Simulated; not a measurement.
Values are calculated unless marked as measured or tabulated.
Cf17+, configuration [Xe] 4f14 5d10 5f1 6s1.5 6f0.5 (fractional occupations, a model configuration). Code: a radial shooting solver on a logarithmic mesh with Libxc functionals. Model: scalar-relativistic Kohn-Sham, XLYP, spin-polarised, spherical densities, point nucleus; open shells are filled with parallel spins first (spin-orbit coupling, left out, can overturn this in heavy ions).

Normalised radial functions P(r) = r R(r), r in bohr:

```
   r/bohr * 5d down (the largest magnitude, 1.21, reaches the edge; | marks zero)
0.0005131                             *
0.0007966                             *
 0.001237                             *
 0.001905                             *
 0.002958                             *
 0.004593                             *
 0.007132                             *
  0.01099                             *
  0.01706                             |*
  0.02649                             |  *
  0.04113                             |      *
  0.06335                             |           *
  0.09836                             |          *
   0.1527                          *  |
   0.2371           *                 |
   0.3653                          *  |
   0.5672                             |                          *
   0.8806                             |                        *
    1.367                             |     *
    2.106                             *
     3.27                             *
    5.078                             *
```

5d down: eigenvalue -452.91 eV, 2 radial nodes at r = 0.143, 0.383 bohr, <r> = 0.727 bohr, 90 % of the charge inside 1.04 bohr.

Timing: the run behind this took 0.51 s of wall time on one thread (processor not recorded).
